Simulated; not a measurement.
`CCC[BH][AlH2]`. Total charge 0; spin multiplicity 1.

```
atom   x (Å)   y (Å)   z (Å)
  C1  -0.028   0.243   1.738
  C2  -0.325  -0.920   0.806
  C3  -1.118  -0.487  -0.421
  B4  -0.424   0.413  -1.485
 Al5   1.667   0.807  -1.598
  H6   0.528   1.035   1.223
  H7   0.563  -0.068   2.602
  H8  -0.954   0.692   2.109
  H9   0.616  -1.382   0.481
 H10  -0.864  -1.696   1.358
 H11  -2.098  -0.080  -0.133
 H12  -1.386  -1.369  -1.036
 H13  -1.150   0.862  -2.337
 H14   2.682  -0.197  -2.314
 H15   2.292   2.146  -0.993
```

Q: What are the harmonic wavenumbers in cm⁻¹ at PBE0-D4/def2-TZVP (finite differences of forces, unscaled)? (Estimate.)

A: Computed: 45, 88, 137, 176, 234, 303, 332, 427, 479, 550, 609, 772, 776, 792, 822, 924, 990, 1020, 1099, 1125, 1211, 1265, 1330, 1362, 1385, 1408, 1481, 1487, 1499, 1880, 1883, 2537, 2949, 3017, 3028, 3034, 3062, 3099, 3123.

Q: Is this a minimum?

A: Yes, all 39 modes are real.

Q: Give the ideal-gas thermochemistry at 298.15 K and 1 bar (rigid rotor, harmonic oscillator; point group C1, symmetry number 1).

A: Zero-point energy 309.5 kJ/mol; H(298) − E = 334.1 kJ/mol; entropy 371.9 J/(mol·K), of which translation 164.1, rotation 113.6, vibration 94.1; G(298) − E = 223.3 kJ/mol. Modes under 100 cm⁻¹ are hindered rotations or soft bends, so the harmonic entropy is rough.

Q: And at 400, 500, 600, 800 and 1000 K?

A: 
```
T (K)  H − E (kJ/mol)  S (J/mol/K)  G − E (kJ/mol)
  400           349.0        414.5           183.2
  500           366.4        453.2           139.8
  600           386.2        489.3            92.6
  800           431.6        554.3           -11.9
 1000           482.9        611.5          -128.6
```

Wall times of runs on this molecule (15 atoms): PBE0-D4/def2-TZVP relaxation, 51 s; PBE0-D4/def2-TZVP vibrational analysis, 3.1 min. They ran on 4 threads of Arm Neoverse V2 (where recorded). Some hosts were shared, and the program was a development build.
